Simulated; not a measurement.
Reaction (formal exchange of groups at the Si–Al bond): `C[O][Al]([NH2])[SiH3]` + `[SiH3]OCS` → `[SiH3]OC([SiH3])S` + `C[O][AlH][NH2]`

Isolated molecules relaxed with PBE0-D4/def2-TZVP; ΔE leaves out vibrations. CCSD(T)/CBS is the MP2 limit (def2-TZVPP, def2-QZVPP) plus CCSD(T) − MP2 in def2-TZVPP, frozen cores. This one scheme is used for every species. One conformer a species, not always the lowest.

```tsv
level	ΔE (kJ/mol)
CCSD/def2-TZVPP	18.2
HF/def2-QZVPP	21.4
```

What does CCSD(T)/CBS give? (Estimate.)

The program gave: +13.9 kJ/mol. The listed levels differ from it by 4.3, 7.5 kJ/mol.

Largest T1 diagnostic among the species: 0.013.

In def2-TZVPP, CCSD(T) changes the Hartree–Fock value by −5.3 kJ/mol (the triples alone add −1.9 kJ/mol) and MP2 changes it by −14.7 kJ/mol. The D4 term adds −9.3 kJ/mol with B3LYP and −4.5 kJ/mol with PBE0; it sums over pairs of atoms, weighted by their polarisabilities, and B3LYP, whose exchange is more repulsive, gets the larger term.

B3LYP here is the variant with VWN-RPA as its local correlation; programs differ in this.

CCSD(T)/CBS has its own doubt, a few kJ/mol and more with outer-core shells, so smaller differences from it don't rank the levels.

Wall-clock times of runs on species here: CCSD(T)/def2-TZVPP single point (4 runs), 11 s to 4.2 min each. They ran on 2 to 4 threads of various Arm Neoverse and Intel Xeon processors (where recorded), plus one NVIDIA H100 GPU for one of the runs. Some shared hosts and GPUs; development build.
